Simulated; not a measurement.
The erbium ion Er49+, 19 electrons, occupied as [Ar] 3d1.

All-electron calculation, scalar-relativistic Kohn-Sham, PBEsol, spin-polarised, spherical densities, finite nucleus; open shells are filled with parallel spins first (spin-orbit coupling, left out, can overturn this in heavy ions); Fermi nuclear charge, rms radius 5.2516 fm. Program: a radial shooting solver on a logarithmic mesh with Libxc functionals.

Energy parts (eV):
total: -295456.03
kinetic: 324762.03
electron-nucleus: -654731.01
Hartree: 38867.42
exchange-correlation: -4354.48

Orbitals (lengths in bohr, moments of r in powers of bohr):
orbital,occ.,eigenvalue (eV),<r^4>
1s up,1,-60557.08,8.649e-07
1s down,1,-60556.99,8.648e-07
2s up,1,-12773.43,0.0001287
2s down,1,-12767.85,0.0001286
2p up,3,-11681.42,0.00009678
2p down,3,-11677.07,0.00009663
3s up,1,-4875.711,0.003747
3s down,1,-4869.715,0.003756
3p up,3,-4545.824,0.003686
3p down,3,-4539.609,0.003697
3d up,1,-4206.374,0.002476
3d down,0,-4198.324,0.002487
4s up,0,-2526.776,0.04429
4s down,0,-2524.650,0.04440
4p up,0,-2393.833,0.04671
4p down,0,-2391.669,0.04684
4d up,0,-2255.921,0.04189
4d down,0,-2253.483,0.04204
4f up,0,-2151.856,0.02573
4f down,0,-2148.814,0.02588

The highest occupied level is 3d up at -4206.4 eV. The spin density at the nucleus is -12.71 e/bohr^3 (1s -2.32, 2s -39.60, 3s 29.21). The electron density at the nucleus is 9.178e+05 e/bohr^3 (large components only). The density falls to 0.001 e/bohr^3 at r = 0.64 bohr. Summed over all electrons, <r^2> = 0.4962 bohr^2, which gives a Langevin (diamagnetic) susceptibility term of -0.393 x 10^-6 cm^3/mol. For comparison, the ionisation energy in NIST's Atomic Spectra Database is 4294 eV (theoretical). In exact Kohn-Sham theory the highest level is minus the ionisation energy, but local and semilocal functionals leave it too shallow, through self-interaction and a potential that decays too fast; potentials with the right tail come closer. Spin moment in Bohr magnetons: 1.

The run behind this needed 0.17 s of wall time on one thread (processor not recorded).
